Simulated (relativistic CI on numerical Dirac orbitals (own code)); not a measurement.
## Calculated levels, Mc15+

Method of calculation: Dirac-Coulomb-Breit CI, KLI orbitals optimised for each configuration, QED by a radiative potential, unscaled Slater integrals (own radial code, finite nucleus).

Configurations in the expansion (outside the closed core [Xe] 4f14 5d10): 5f14 6s2 6p6, 5f14 6s2 6p5 6d, 5f14 6s2 6p5 6f, 5f14 6s 6p6 6d, 5f13 6s2 6p6 5g, 5f14 6s2 6p5 7s, 5f13 6s2 6p6 6d, 5f14 6s2 6p5 6g, 5f13 6s2 6p6 7s, 5f14 6s 6p6 6f, 5f14 6s2 6p5 7p. Double excitations out of closed p, d and f shells are left out; levels of such configurations are missing from the list, as are those of other unlisted configurations, and high levels can miss mixing partners.

```tsv
No.	Configuration	Term	J	E (cm⁻¹)	%	Lifetime (s)
1	5f14 6s2 6p6	1S	0	0	100	
2	5f14 6s2 6p5 6d	3P°	0	462040	100	
3	5f14 6s2 6p5 6d	3P°	1	477470	73	1.20e-09
4	5f14 6s2 6p5 6d	3F°	3	488318	56	1.24e-01
5	5f14 6s2 6p5 6d	3D°	2	492518	55	2.67e-02
6	5f14 6s2 6p5 6d	3F°	4	538001	100	7.26e-04
7	5f14 6s2 6p5 6d	1D°	2	545902	50	2.75e-04
8	5f14 6s2 6p5 6d	3D°	3	563222	69	2.53e-04
9	5f14 6s2 6p5 6d	1P°	1	607062	57	3.80e-12
10	5f14 6s2 6p5 7s	3P°	2	774424	99	2.92e-06
11	5f14 6s2 6p5 7s	1P°	1	786451	65	4.63e-12
12	5f13 6s2 6p6 6d	3P°	2	893044	68	8.25e-06
13	5f13 6s2 6p6 6d	3H°	5	901794	51	1.27e-05
14	5f13 6s2 6p6 6d	3F°	3	909705	43	9.80e-06
15	5f13 6s2 6p6 6d	3G°	4	913942	44	1.08e-05
16	5f14 6s2 6p5 7p	3P	1	929716	49	1.01e-11
17	5f14 6s2 6p5 7p	3D	2	932542	50	1.07e-11
18	5f13 6s2 6p6 6d	3P°	1	958736	64	7.00e-10
19	5f13 6s2 6p6 6d	3H°	6	961868	100	1.13e-05
20	5f13 6s2 6p6 6d	3H°	4	964082	85	2.36e-05
21	5f13 6s2 6p6 6d	3F°	2	964252	30	7.39e-06
22	5f13 6s2 6p6 6d	1D°	2	970068	64	9.04e-06
23	5f13 6s2 6p6 6d	3D°	3	974672	50	1.03e-05
24	5f13 6s2 6p6 6d	3F°	4	975767	55	1.05e-05
25	5f13 6s2 6p6 6d	3G°	5	977812	83	1.08e-05
26	5f13 6s2 6p6 6d	3G°	3	981267	52	2.13e-05
27	5f13 6s2 6p6 6d	1P°	1	989985	88	3.45e-12
28	5f13 6s2 6p6 6d	3P°	0	1013902	100	6.77e-06
29	5f13 6s2 6p6 6d	3D°	1	1024302	58	1.62e-09
30	5f13 6s2 6p6 6d	3D°	2	1027840	34	5.53e-07
31	5f13 6s2 6p6 6d	3H°	5	1029644	49	2.35e-05
32	5f13 6s2 6p6 6d	3F°	3	1038656	47	5.85e-06
33	5f14 6s2 6p5 6d	3F°	2	1041101	42	3.36e-07
34	5f13 6s2 6p6 6d	3G°	4	1042006	53	2.06e-05
35	5f14 6s2 6p5 6d	3D°	1	1074369	40	1.05e-12
36	5f14 6s2 6p5 6f	3D	1	1087965	98	
37	5f14 6s2 6p5 6f	3D	2	1099664	74	
38	5f14 6s2 6p5 6d	3P°	2	1099724	45	1.45e-07
39	5f14 6s2 6p5 6f	3G	4	1104421	55	
40	5f14 6s2 6p5 6d	3F°	3	1105047	42	1.88e-07
41	5f14 6s2 6p5 6f	3F	3	1109571	43	
42	5f14 6s2 6p5 6f	3G	5	1109938	100	
43	5f14 6s2 6p5 6f	1F	3	1114758	39	
44	5f14 6s2 6p5 7p	1P	1	1116724	56	6.26e-12
45	5f14 6s2 6p5 7p	3D	3	1120956	47	5.14e-12
46	5f14 6s2 6p5 7p	3P	2	1124286	53	6.62e-12
47	5f14 6s2 6p5 6f	3F	4	1125814	70	
48	5f14 6s2 6p5 6f	1D	2	1133220	51	
49	5f14 6s2 6p5 7p	1S	0	1142200	63	7.82e-12
50	5f13 6s2 6p6 7s	3F°	4	1204493	100	1.64e-06
51	5f13 6s2 6p6 7s	1F°	3	1206235	55	9.83e-07
52	5f13 6s2 6p6 7s	3F°	2	1268921	100	1.49e-06
53	5f13 6s2 6p6 7s	3F°	3	1270337	55	1.78e-06
54	5f14 6s2 6p5 7s	3P°	0	1332134	100	4.57e-08
55	5f14 6s2 6p5 7s	3P°	1	1334980	66	6.85e-12
56	5f14 6s 6p6 6d	3D	1	1446139	94	1.05e-12
57	5f14 6s 6p6 6d	3D	2	1452201	72	1.11e-12
58	5f14 6s2 6p5 7p	3D	1	1490039	70	6.02e-12
59	5f14 6s 6p6 6d	3D	3	1503581	96	1.19e-12
60	5f14 6s2 6p5 7p	3P	0	1507177	63	1.04e-11
61	5f13 6s2 6p6 5g	3P°	0	1511567	100	1.39e-08
62	5f13 6s2 6p6 5g	3P°	1	1518691	87	1.09e-10
63	5f14 6s 6p6 6d	1D	2	1523444	73	1.14e-12
64	5f13 6s2 6p6 5g	3P°	2	1529539	59	3.72e-08
65	5f13 6s2 6p6 5g	3K°	8	1537722	100	3.53e-07
66	5f13 6s2 6p6 5g	3K°	7	1540004	57	2.34e-07
67	5f13 6s2 6p6 5g	3F°	2	1545661	43	4.43e-08
68	5f13 6s2 6p6 5g	3F°	3	1547471	48	3.94e-08
69	5f13 6s2 6p6 5g	3F°	4	1554267	72	3.71e-08
70	5f13 6s2 6p6 5g	3I°	6	1560654	44	1.11e-07
```

Energies count from the lowest computed level; ° marks odd parity; lifetimes are radiative, by E1, M1, E2, M2, E3 decay to levels of this space only; some are left blank where a channel outside the calculation adds to the decay or the decay crosses a small, uncertain gap.

The mean weight of the leading LS term, summed over parents, in these 70 levels is 66 %, and that of the leading jj configuration (from the same eigenvectors) 90 %, so jj coupling describes them better and the LS labels are nominal.

At this charge energies of transitions that change n are usually good to better than 1 %, and those within a shell (Δn = 0) to a few per cent. Levels and lines within the n = 5 or 6 shells can be off by up to 10 % or somewhat more, and those that change n by about 2 %, since core polarisation is missing.

LS names give the leading component of a level, which can be under half, so a name can repeat, a term be missing and a line seem to break the LS rules.

The run behind this took 1 s of wall time on one thread of Intel Xeon 6975P-C (Granite Rapids). The host was shared with other jobs, which can slow a run.
